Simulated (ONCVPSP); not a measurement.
# Eu (Z = 63): ONCV pseudisation with PBE, scalar-relativistic reference atom.

Input for ONCVPSP 4.0.1:

```
# ATOM AND REFERENCE CONFIGURATION
# atsym  z   nc   nv     iexc    psfile
  Eu 63.00    9    4        4      upf
#
#   n    l    f
    1    0    2.00
    2    0    2.00
    2    1    6.00
    3    0    2.00
    3    1    6.00
    3    2   10.00
    4    0    2.00
    4    1    6.00
    4    2   10.00
    4    3    7.00
    5    0    2.00
    5    1    6.00
    6    0    2.00
#
# PSEUDOPOTENTIAL AND OPTIMIZATION
# lmax
    3
#
#   l,   rc,      ep,       ncon, nbas, qcut
    0    1.90    0.00    3    8    5.80
    1    1.50    0.00    3    8    5.10
    2    1.75    0.17    4    8    6.50
    3    1.40    0.00    4    9   14.40
#
# LOCAL POTENTIAL
# lloc, lpopt,  rc(5),   dvloc0
    4    5    1.15    4.00
#
# VANDERBILT-KLEINMAN-BYLANDER PROJECTORs
# l, nproj, debl
    0    2    1.10
    1    2    2.10
    2    2    0.80
    3    2    3.80
#
# MODEL CORE CHARGE
# icmod, fcfact, rcfact
    0    0.00    0.00
#
# LOG DERIVATIVE ANALYSIS
# epsh1, epsh2, depsh
   -3.00    5.00    0.02
#
# OUTPUT GRID
# rlmax, drl
    6.00    0.01
#
# TEST CONFIGURATIONS
# ncnf
    4
# nvcnf
#   n    l    f
    4
    4    3    7.00
    5    0    2.00
    5    1    6.00
    6    0    1.00
#
    4
    4    3    7.00
    5    0    2.00
    5    1    6.00
    6    0    0.00
#
    4
    4    3    6.00
    5    0    2.00
    5    1    6.00
    6    0    0.00
#
    5
    4    3    6.00
    5    0    2.00
    5    1    6.00
    6    0    1.00
    5    2    1.00
#
```

Command:

```bash
oncvpsp.x < Eu.dat > Eu.out
```

Output (shortened: citation, most of the input echo, consistency checks and plot data are left out):

```
ONCVPSP  (Optimized Norm-Conservinng Vanderbilt PSeudopotential)
scalar-relativistic version 4.0.1

sratom123: lschfb convergence ERROR n,l,iter=   4   3   4
```

The run stopped because the all-electron bound-state solver failed for one shell.

The run took about 0.06 s on one core of a shared server CPU.
